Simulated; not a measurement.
The numbers below are computed, except where a source is named.
Numerical settings for neutral einsteinium, [Rn] 5f11 7s2. Code: a radial shooting solver on a logarithmic mesh with Libxc functionals. Model: Dirac Kohn-Sham, BLYP, spin-unpolarised, spherical densities, finite nucleus; open shells fill j = l - 1/2 first; Fermi nuclear charge, rms radius 5.85 fm (estimated from 0.836 A^(1/3) + 0.57 fm). The defaults (mesh step 0.008 in ln r, mesh end at 40 bohr or more with all orbitals vanishing there, Anderson mixing 0.5 over 9 steps, residual threshold near 1e-9 with the energy settled to 1e-9 hartree or 1e-11 of itself, here a cap of 99 iterations) give E = -33971.100 hartree and 5f7/2 at -3.272 eV in 16 iterations. Run on one thread of a shared host, so times are rough (Intel(R) Xeon(R) Platinum 8488C): 0.23 s of CPU time, 0.23 s wall, 16 iterations on 2440 mesh points. Changes against that run (0 stands for a change within the tolerance of the run):

setting                    iterations         converged  E (mhartree)  e(5f7/2) (meV)  CPU (s)
mesh step in ln r 0.08              2                no      diverged               -     0.02
mesh step in ln r 0.012            16               yes             0               0     0.16
mesh step in ln r 0.03             16               yes       +0.0322        -0.00441     0.08
mesh end (bohr) 12                 16               yes        +0.244             +23     0.23
mesh end (bohr) 5                  14  level above zero          +260       +3.66e+03      0.2
residual threshold 0.01             9               yes             0           +2.67     0.16
residual threshold 0.1              9               yes             0           +2.67     0.17
mixing 0.2                         41               yes             0               0     0.64
linear mixing, mixing 0.5          53               yes             0               0     0.63
linear mixing, mixing 1            99                no     +6.93e+05       -1.84e+06      6.3
mixing history 3                   20               yes             0               0     0.27
iteration cap 8                     8                no             0           +2.67     0.14

Settled on a wrong energy, with an occupied level pushed above zero by the early mesh end: mesh end (bohr) 5 (+0.26 hartree). Apart from these: no run marked as converged misses the energy by more than 1 mhartree. A mesh that ends early acts as a hard wall.
